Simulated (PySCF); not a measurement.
Molecule: benzofuran, C$_{8}$H$_{6}$O.

Cartesian coordinates in Å; atom numbers follow the order of the lines, from 1:
```xyz
15

C    -1.929   -0.621   -0.012
C    -1.947    0.774   -0.068
C    -0.781    1.511   -0.076
C     0.411    0.806   -0.026
O     1.669    1.305   -0.022
C     2.502    0.239    0.035
C     1.837   -0.938    0.069
C     0.447   -0.603    0.030
C    -0.745   -1.323    0.037
H    -2.868   -1.156   -0.006
H    -2.897    1.286   -0.106
H    -0.787    2.589   -0.119
H     3.553    0.459    0.047
H     2.263   -1.919    0.114
H    -0.733   -2.401    0.081
```

Frames of a GFN2-xTB Langevin trajectory at 300 K; GIAO PBE0/pcSseg-1 shieldings in PySCF 2.14.0 with density-fitted response routines, gas phase, non-relativistic; equivalent atoms averaged within each frame.

Chemical shifts δ = σref − σ; 13C (186.93 ppm) and 1H (31.72 ppm) against TMS; 17O (336.08 ppm) against H2O, all at this level. The references are static minima.

Question: How do the shifts (ppm) fluctuate along the trajectory?

Answer: 
```
         time (fs)     C4     C6     C2     C8     C9     C1     C3     C7     O5   H12
optimised geometry  160.8  150.7  128.6  134.1  126.2  127.9  116.7  113.2  260.3  7.76
               250  164.7  156.9  136.4  133.4  131.2  129.4  126.1  110.7  292.1  8.47
               425  167.7  144.8  139.4  145.4  121.3  127.3  115.9  112.5  251.7  8.05
               625  165.2  157.0  129.0  135.3  134.2  131.2  131.0  111.5  272.5  9.77
               800  162.2  159.3  130.0  130.8  121.6  123.3  116.7  118.1  265.5  8.09
              1000  162.0  156.1  136.5  139.8  123.7  132.5  121.5  117.1  256.0  7.62
    mean of frames  164.4  154.8  134.2  136.9  126.4  128.8  122.3  114.0  267.6  8.40
standard deviation    2.4    5.7    4.5    5.8    5.9    3.6    6.4    3.4   15.9  0.82
```

5 frames give an uncertainty of the mean of about the standard deviation over 2.2 at best, since frames this close in time may not be independent; classical motion lacks zero-point vibration, and the reference would need the same averaging.

Run times: 6 timed runs behind this (PBE0/pcSseg-1 NMR shielding; inputs of 15 atoms) took 19 to 29 s of wall time each (median 24 s), on one thread (processor not recorded).
